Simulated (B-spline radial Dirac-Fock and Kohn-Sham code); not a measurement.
Method: Dirac-Fock ΔSCF + Breit + QED. Computed with a radial atomic solver. Free neutral atoms.

**Question.** Order these X-ray lines by photon energy, lowest first.
A. No Lη
B. Fr Lγ1
C. Lr Lβ2
D. Bi Lβ1
E. Pt Lγ2
F. Ac Lβ5

**Answer.** D (13022.4 eV), E (13272.0 eV), F (15792.1 eV), B (17297.2 eV), A (20572.1 eV), C (21240.7 eV).
